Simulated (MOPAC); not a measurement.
MOPAC input (PM7):

```
PM7 FORCE THERMO(298,298) PRECISE LET CHARGE=-1 GEO-OK AUX(PRECISION=9) THREADS=1
H2ClSi

Si   -1.01058398 1    0.03525624 1    0.05082697 1
Cl    1.07437883 1    0.05360002 1    0.03737175 1
H    -1.71262360 1    0.91996408 1   -0.83199477 1
H    -1.68549892 1   -0.86121964 1    0.94287284 1
```

From the last part of the output:

```
     H    4   3.142927   0.167765   0.141257   3.248428

          HEAT OF FORMATION =     -68.841327 KCALS/MOLE

          ZERO POINT ENERGY      10.110 KCAL/MOL

           NORMAL COORDINATE ANALYSIS (Total motion = 1 Angstrom)

   Root No.       1         2         3         4         5         6

                 1 A1      1 B2      1 B1      2 A1      3 A1      2 B2

                 498.2     513.7     560.6     749.1    2361.4    2388.7

           1    0.3027   -0.0000   -0.0000   -0.0247    0.0161   -0.0000
           2   -0.0000   -0.0378   -0.0000   -0.0000    0.0000   -0.0301
           3   -0.0000    0.0000   -0.0452   -0.0000    0.0000    0.0000
           4   -0.2523    0.0000    0.0000   -0.0045    0.0003   -0.0000
           5    0.0000    0.0184    0.0000    0.0000   -0.0000   -0.0002
           6    0.0000   -0.0000    0.0089    0.0000   -0.0000    0.0000
           7    0.2194    0.4265    0.0000    0.4237   -0.2298   -0.2373
           8   -0.0369    0.2021    0.0001    0.2367    0.4348    0.4228
           9    0.0000   -0.0000    0.4730   -0.0001   -0.0001    0.0000
          10    0.2194   -0.4265    0.0000    0.4237   -0.2298    0.2373
          11    0.0369    0.2021    0.0001   -0.2367   -0.4348    0.4228
          12   -0.0000   -0.0001    0.4730    0.0000    0.0001   -0.0002

           MASS-WEIGHTED COORDINATE ANALYSIS (NORMAL COORDINATES)

   Root No.       1         2         3         4         5         6

                 1 A1      1 B2      1 B1      2 A1      3 A1      2 B2

                 498.2     513.7     560.6     749.1    2361.4    2388.7

           1    0.7225   -0.0000   -0.0000   -0.1866    0.1212   -0.0000
           2   -0.0000   -0.2827   -0.0001   -0.0000    0.0000   -0.2257
           3   -0.0000    0.0001   -0.3348   -0.0000    0.0000    0.0000
           4   -0.6765    0.0000    0.0000   -0.0383    0.0027   -0.0000
           5    0.0000    0.1549    0.0000    0.0000   -0.0000   -0.0017
           6    0.0000   -0.0000    0.0740    0.0000   -0.0000    0.0000
           7    0.0992    0.6049    0.0000    0.6060   -0.3280   -0.3372
           8   -0.0167    0.2866    0.0001    0.3386    0.6206    0.6007
           9    0.0000   -0.0000    0.6642   -0.0001   -0.0001    0.0000
          10    0.0992   -0.6049    0.0000    0.6060   -0.3280    0.3372
          11    0.0167    0.2866    0.0001   -0.3386   -0.6206    0.6007
          12   -0.0000   -0.0001    0.6643    0.0000    0.0001   -0.0002

          DESCRIPTION OF VIBRATIONS

 VIBRATION          1    1A1         ATOM PAIR     ENERGY CONTRIBUTION    RADIAL
 FREQUENCY           498.21         Si1 -- Cl2         +59.7% (107.3%)    100.0%
 TRANSITION DIPOLE   2.2162         Si1 -- H 3         +20.2% ( 62.4%)     20.9%
 TRAVEL (Ang.)       0.0947         Si1 -- H 4         +20.2% ( 62.4%)     20.9%
 REDUCED MASS       15.0817
 EFFECTIVE MASS     33.8760
 FORCE CONSTANT      2.2056

 VIBRATION          2    1B2         ATOM PAIR     ENERGY CONTRIBUTION    RADIAL
 FREQUENCY           513.72         Si1 -- H 3         +47.0% ( 87.7%)      6.3%
 TRANSITION DIPOLE   0.5593         Si1 -- H 4         +47.0% ( 87.7%)      6.3%
 TRAVEL (Ang.)       0.4660         Si1 -- Cl2          +6.0% ( 31.3%)      0.0%
 REDUCED MASS        0.6044
 EFFECTIVE MASS      3.7600
 FORCE CONSTANT      0.0940

 VIBRATION          3    1B1         ATOM PAIR     ENERGY CONTRIBUTION    RADIAL
 FREQUENCY           560.60         Si1 -- H 4         +48.9% ( 55.3%)      0.0%
 TRANSITION DIPOLE   0.1195         Si1 -- H 3         +48.9% ( 55.3%)      0.0%
 TRAVEL (Ang.)       0.4015         Si1 -- Cl2          +2.2% ( 11.7%)      0.0%
 REDUCED MASS        0.7463
 EFFECTIVE MASS      2.2826
 FORCE CONSTANT      0.1382

 VIBRATION          4    2A1         ATOM PAIR     ENERGY CONTRIBUTION    RADIAL
 FREQUENCY           749.06         Si1 -- H 4         +49.2% ( 61.0%)      0.9%
 TRANSITION DIPOLE   0.9362         Si1 -- H 3         +49.2% ( 61.0%)      0.9%
 TRAVEL (Ang.)       0.4234         Si1 -- Cl2          +1.5% ( 10.8%)    100.0%
 REDUCED MASS        0.5022
 EFFECTIVE MASS      1.5323
 FORCE CONSTANT      0.1660

 VIBRATION          5    3A1         ATOM PAIR     ENERGY CONTRIBUTION    RADIAL
 FREQUENCY          2361.45         Si1 -- H 3         +50.0% ( 70.5%)     98.4%
 TRANSITION DIPOLE   0.3702         Si1 -- H 4         +50.0% ( 70.5%)     98.4%
 TRAVEL (Ang.)       0.2401
 REDUCED MASS        0.4953
 EFFECTIVE MASS      1.1457
 FORCE CONSTANT      1.6273

 VIBRATION          6    2B2         ATOM PAIR     ENERGY CONTRIBUTION    RADIAL
 FREQUENCY          2388.71         Si1 -- H 4         +49.9% ( 71.0%)     98.7%
 TRANSITION DIPOLE   0.1856         Si1 -- H 3         +49.9% ( 71.0%)     98.7%
 TRAVEL (Ang.)       0.2315         Si1 -- Cl2          +0.3% (  5.3%)      0.0%
 REDUCED MASS        0.5268
 EFFECTIVE MASS      1.4987
 FORCE CONSTANT      1.7710

      SYMMETRY NUMBER FOR POINT-GROUP C2v =  2

          SYSTEM IS A GROUND STATE

 H2ClSi

          MOLECULE IS NOT LINEAR

          THERE ARE  6 GENUINE VIBRATIONS IN THIS SYSTEM
          THIS THERMODYNAMICS CALCULATION IS LIMITED TO
          MOLECULES WHICH HAVE NO INTERNAL ROTATIONS

                    CALCULATED THERMODYNAMIC PROPERTIES
                                          *
   TEMP. (K)   PARTITION FUNCTION   H.O.F.    ENTHALPY  HEAT CAPACITY ENTROPY
                                   KCAL/MOL   CAL/MOLE    CAL/K/MOL  CAL/K/MOL

 298.00  VIB.     0.1321D+01                   449.4233     4.3315     2.0613
         ROT.     0.5206D+04                   888.2803     2.9808    19.9864
         INT.     0.6877D+04                  1337.7036     7.3123    22.0477
         TRA.     0.5131D+27                  1480.4672     4.9680    38.4570
         TOT.                      -68.841    2818.1707    12.2803    60.5047

   *: NOTE: HEATS OF FORMATION ARE RELATIVE TO THE
            ELEMENTS IN THEIR STANDARD STATE AT 298K
              (=  Standard Enthalpy of Formation).

            Hvib:  Zero-point energy is not included.
                   frequencies of less than zero cm-1 are not included.
            Hrot = (3/2)RT
            Htra = (3/2)RT + pV = (5/2)RT

            Heat capacity is Cp, not Cv

          For more information, see: HTTP://OpenMOPAC.net/Manual/thermochemistry.html

           FORCE CONSTANT IN CARTESIAN COORDINATES (Millidynes/A)

    ATOM   CHEMICAL       X               Y               Z
   NUMBER   SYMBOL  FORCE CONSTANT  FORCE CONSTANT  FORCE CONSTANT

      1      Si        3.823967        5.160150        0.580361
      2      Cl        2.391124        0.132652        0.036268
      3       H        0.922509        2.549001        0.082433
      4       H        0.922510        2.549000        0.082433

 **********************
 *                    *
 * JOB ENDED NORMALLY *
 *                    *
 **********************
```

The dipole moment of an ion depends on the origin.
